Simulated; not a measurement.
Isolated molecules relaxed with PBE0-D4/def2-TZVP; ΔE leaves out vibrations. CBS: MP2 limit from def2 TZ/QZ plus the TZ coupled-cluster correction, frozen cores. DFT in def2-TZVPP. B3LYP here is the variant with VWN-RPA as its local correlation; programs differ in this. HSE06 is defined as in plane-wave codes. def2 core potentials past Kr. For Hf outer-core shells are correlated without core-valence functions, which leaves a few kJ/mol of doubt a bond. One conformer a species, not always the lowest.

Reaction (substitution at a C–C bond): `CCC1=CCCCC1` + `C[N](C)[Hf]([OH])([Cl])[N](C)C` → `CC[O][Hf]([Cl])([N](C)C)[N](C)C` + `C1=CCCCC1`

`CCC1=CCCCC1`:

Cartesian coordinates in Å:
```
C -1.849 -2.135 -0.542
C -1.551 -0.758 -1.129
C -0.390 -0.068 -0.475
C 0.785 0.061 -1.089
C 1.977 0.749 -0.503
C 1.616 1.580 0.719
C 0.681 0.805 1.632
C -0.614 0.467 0.911
H -2.709 -2.593 -1.035
H -0.991 -2.800 -0.667
H -2.074 -2.080 0.526
H -1.354 -0.857 -2.200
H -2.444 -0.128 -1.032
H 0.898 -0.355 -2.089
H 2.447 1.380 -1.265
H 2.736 0.000 -0.237
H 2.520 1.883 1.254
H 1.116 2.500 0.395
H 0.470 1.370 2.544
H 1.173 -0.124 1.944
H -1.252 1.360 0.842
H -1.192 -0.256 1.496
```

`C[N](C)[Hf]([OH])([Cl])[N](C)C`:

```xyz
22

C     2.431    1.603    0.062
N     1.063    1.141    0.021
C     0.112    2.220    0.042
Hf    0.826   -0.869   -0.051
O     1.546   -1.720    1.527
Cl    1.873   -1.636   -2.067
N    -1.163   -1.198   -0.102
C    -2.034   -1.872    0.825
C    -1.846   -0.732   -1.288
H     3.136    0.761    0.034
H     2.645    2.175    0.977
H     2.672    2.242   -0.799
H     0.246    2.895   -0.817
H     0.211    2.830    0.952
H    -0.909    1.834    0.011
H     2.106   -1.702    2.298
H    -2.834   -1.207    1.181
H    -1.473   -2.218    1.696
H    -2.516   -2.746    0.364
H    -2.630   -0.001   -1.045
H    -2.314   -1.558   -1.840
H    -1.148   -0.241   -1.979
```

`CC[O][Hf]([Cl])([N](C)C)[N](C)C`:

Cartesian coordinates in Å:
```
C 0.543 1.858 2.805
C -0.376 2.480 1.776
O -0.314 1.817 0.551
Hf 0.209 0.576 -0.816
Cl 1.523 1.615 -2.535
N 1.296 -0.946 -0.028
C 2.574 -0.583 0.538
C 1.016 -2.351 0.097
N -1.468 -0.265 -1.564
C -2.855 -0.103 -1.218
C -1.262 -1.155 -2.684
H 0.291 0.806 2.960
H 0.455 2.379 3.762
H 1.584 1.917 2.480
H -0.114 3.534 1.623
H -1.413 2.457 2.136
H 2.626 -0.803 1.615
H 2.773 0.490 0.416
H 3.403 -1.112 0.046
H 0.044 -2.590 -0.339
H 1.775 -2.963 -0.412
H 0.997 -2.670 1.150
H -3.438 0.298 -2.059
H -2.962 0.585 -0.377
H -3.313 -1.061 -0.931
H -1.627 -2.170 -2.470
H -1.771 -0.798 -3.590
H -0.195 -1.241 -2.930
```

`C1=CCCCC1`:

Cartesian coordinates in Å:
```
C -0.431 1.263 -0.776
C -0.405 0.138 -1.483
C 0.008 -1.184 -0.915
C 0.701 -1.034 0.433
C -0.052 -0.053 1.320
C -0.095 1.329 0.681
H -0.715 2.191 -1.264
H -0.689 0.162 -2.532
H 0.665 -1.699 -1.624
H -0.876 -1.830 -0.816
H 0.793 -2.007 0.922
H 1.720 -0.662 0.274
H 0.404 0.002 2.312
H -1.077 -0.415 1.462
H 0.872 1.835 0.809
H -0.824 1.963 1.197
```

```csv
level,ΔE (kJ/mol),difference from CCSD(T)/CBS
LDA (SPW92),45.6,0.9
PBE-D4,41.2,-3.5
revPBE-D4,43.7,-1.0
BLYP-D4,35.7,-9.0
r2SCAN-D4,41.0,-3.7
PBE0-D4,43.3,-1.4
B3LYP-D4,37.1,-7.6
r2SCANh-D4,41.9,-2.8
r2SCAN0-D4,43.2,-1.5
BHLYP-D4,36.7,-8.0
CAM-B3LYP-D4,37.4,-7.3
ωB97X-V,39.7,-5.0
ωB97M-V,42.6,-2.1
B2PLYP,38.5,-6.2
PBE-QIDH,45.5,0.8
PBE,39.9,-4.8
revPBE,37.4,-7.3
BLYP,31.9,-12.8
r2SCAN,41.0,-3.7
PBE0,42.5,-2.2
B3LYP,34.8,-9.9
r2SCANh,42.0,-2.7
r2SCAN0,43.3,-1.4
HSE06,42.3,-2.4
BHLYP,36.2,-8.5
CAM-B3LYP,36.7,-8.0
LC-ωPBE,44.3,-0.4
HF/def2-SVP,24.8,-19.9
CCSD/def2-SVP,31.5,-13.2
CCSD(T)/def2-SVP,31.8,-12.9
HF/def2-TZVPP,30.5,-14.2
MP2/def2-TZVPP,48.2,3.5
SCS-MP2/def2-TZVPP,42.1,-2.6
CCSD(T)/def2-TZVPP,40.0,-4.7
HF/def2-QZVPP,30.3,-14.4
MP2/def2-QZVPP,50.8,6.1
SCS-MP2/def2-QZVPP,44.9,0.2
HF/CBS(def2),30.3,-14.4
MP2/CBS(def2),52.8,8.1
CCSD/CBS(def2),44.3,-0.4
CCSD(T)/CBS,44.7,0
```

Largest T1 diagnostic among the species: 0.014.

At CCSD(T), def2-SVP lies −12.9 kJ/mol from the extrapolated value and def2-TZVPP −4.7 kJ/mol. Leaving LDA and LC-ωPBE aside and taking each functional with its dispersion term where it has one, the values spread over 9.8 kJ/mol, from BLYP-D4 to PBE-QIDH. LDA lies +5.8 kJ/mol from PBE without D4.

CCSD(T)/CBS has its own doubt, a few kJ/mol and more with outer-core shells, so smaller differences from it don't rank the levels.

Wall-clock times of runs on species here (16 to 28 atoms): BHLYP-D4/def2-TZVPP single point (4 runs), 2.6 to 18 s each on one NVIDIA H100 GPU, with 2 to 11 threads; LC-wPBE/def2-TZVPP single point (4 runs), 3.1 to 15 s each on one NVIDIA H100 GPU, with 2 to 11 threads; PBE0-D4/def2-TZVPP single point (4 runs), 2.7 to 14 s each on one NVIDIA H100 GPU, with 2 to 11 threads; wB97X-V/def2-TZVPP single point (4 runs), 4.1 to 14 s each on one NVIDIA H100 GPU, with 2 to 11 threads; CCSD(T)/def2-SVP single point (4 runs), 3.3 to 15 s each on one NVIDIA H100 GPU, with 2 to 11 threads; PBE0-D4/def2-TZVP vibrational analysis, 3.4 min on one NVIDIA H100 GPU, with 2 threads. The processor was AMD EPYC 7R13 (where recorded). Some hosts and some GPUs were shared, so the times are rough. The program was a development build.
